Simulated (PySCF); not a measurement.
C2H8ClNSi, SMILES C[C@H](N)[SiH2]Cl.

The structure is a stationary point at B3LYP-D3(BJ)/def2-SVP. The structure was generated by enumeration; whether it is a known compound was not checked. One conformer was computed; it need not be the lowest.

Two levels are set side by side: TDA-PBE/def2-SVPD (PySCF) and TDA-ωB97X/def2-SVPD (PySCF). Vertical, same geometry. The lowest singlet is HOMO→LUMO 100 % with PBE and HOMO→LUMO+1 62 %, HOMO→LUMO+2 11 %, HOMO→LUMO+3 10 % with the other functional; states are paired by order. Differences are taken from unrounded values.

| quantity | TDA-ωB97X | TDA-PBE | TDA-PBE minus TDA-ωB97X |
|---|---|---|---|
| lowest singlet excitation (eV) | 6.87 | 4.86 | -2.01 |
| lowest triplet excitation (TDA) (eV) | 6.66 | 4.79 | -1.87 |
| first bright state (f over 0.05) (eV) | 8.57 | 6.90 | -1.67 |
| its oscillator strength | 0.07 | 0.07 | 0.00 |

A lower first singlet is the usual sign of a functional without exact exchange. Differences between two approximate levels are no errors against the true value.

Rough cost on one machine, each run with all the roots and properties that it gave: TDA-ωB97X against TDA-PBE about 5 times.
